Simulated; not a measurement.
Reactions of C2H7BFNSi (`CBN=C(F)[SiH3]`).

Computed with an electronic-structure code on PBE0-D4/def2-TZVP structures; ΔE is electronic, products minus reactants. CCSD(T)/CBS adds triple-zeta CCSD(T) − MP2 to the extrapolated MP2 energy (def2 sets, frozen cores). This one scheme is used for every species, atoms too. For atomizations the MP2-based limit and the directly extrapolated one differ by several kJ/mol either way, and by 10 to 25 for some Ge, Se and Sn compounds, so smaller differences from it don't rank the levels. Double bonds are as drawn, so ΔE can hold a change between cis and trans. No spin–orbit coupling; open shells (•) take unrestricted orbitals. Spin–orbit coupling would lower the free atoms: a little for B, C, F, Si. Each species was taken in one conformer, which may not be the lowest.

**Question.** Order these by ΔE at CCSD(T)/CBS, lowest first. (An estimate is asked.)
A. `CB/N=C(/F)[SiH3]` + HCl → `CBCl` + `N=C(F)[SiH3]`
B. `CB/N=C(/F)[SiH3]` → `B[SiH](F)CC=N`
C. `CB/N=C(/F)[SiH3]` → B• + 2 C• + F• + 7 H• + N• + Si•
D. `CB/N=C(/F)[SiH3]` → `NB(F)/C=C/[SiH3]`
E. `CB/N=C(/F)[SiH3]` + `O[SiH2]F` → `CBO[SiH2]F` + `N=C(F)[SiH3]`
F. `CB/N=C(/F)[SiH3]` → `B/C=C\[SiH](N)F`
G. `CB/N=C(/F)[SiH3]` + `CNC` → `CBN(C)C` + `N=C(F)[SiH3]`
H. `CB/N=C(/F)[SiH3]` → `C=C([SiH3])NBF`

**Answer.** D (-56.1 kcal/mol), H (-41.5 kcal/mol), F (-39.4 kcal/mol), G (-9.9 kcal/mol), E (-6.5 kcal/mol), B (-3.5 kcal/mol), A (+2.2 kcal/mol), C (+1166.1 kcal/mol).

Largest T1 diagnostic: 0.014, for `CB/N=C(/F)[SiH3]`.

Wall times of runs on species here (2 to 15 atoms): PBE0-D4/def2-TZVP relaxation (12 runs), 0.65 to 80 s each on 2 to 4 threads, plus one NVIDIA H100 GPU for one of the runs; PBE0-D4/def2-TZVP vibrational analysis (8 runs), 1.5 s to 3.5 min each on 2 to 4 threads, plus one NVIDIA H100 GPU for one of the runs. They ran on various Arm Neoverse and Intel Xeon processors (where recorded). Some hosts and some GPUs were shared with other jobs. The program was a development build.
